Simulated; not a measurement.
The numbers below are computed, except where a source is named.
Correlation energies from several functionals, in hartree. Species: Yb41+ [Ar] 3d10 4s1; Be [He] 2s2; N5+ [He]; Ge3+ [Ar] 3d10 4s1. Code: a radial shooting solver on a logarithmic mesh with Libxc functionals. Model: non-relativistic Kohn-Sham, PBE, spin-polarised, spherical densities, point nucleus. Every spin shell is full or empty, so the densities are truly spherical. Functionals are evaluated on that one density, not self-consistently.

functional    Yb41+         Be        N5+     Ge3+
PW92        -3.6235   -0.22437   -0.18149  -2.7115
PZ          -3.6338   -0.22410   -0.18101  -2.7070
Chachiyo    -3.5988   -0.21918   -0.17860  -2.6722
PBE         -1.6726  -0.085423  -0.047192  -1.4261
P86         -2.1451  -0.093238  -0.064140  -1.6166
AM05        -3.3695   -0.19651   -0.15819  -2.5032
OP (B88)    -1.5991  -0.099795  -0.073335  -1.3925
revTPSS     -1.6860  -0.092460  -0.050360  -1.4472
r2SCAN      -1.6840  -0.083600  -0.043257  -1.4399
Tao-Mo      -1.6143  -0.064375  -0.032768  -1.3625

Timing: 4 timed runs behind this needed 0.1 to 0.27 s of wall time each, on one thread (processor not recorded).
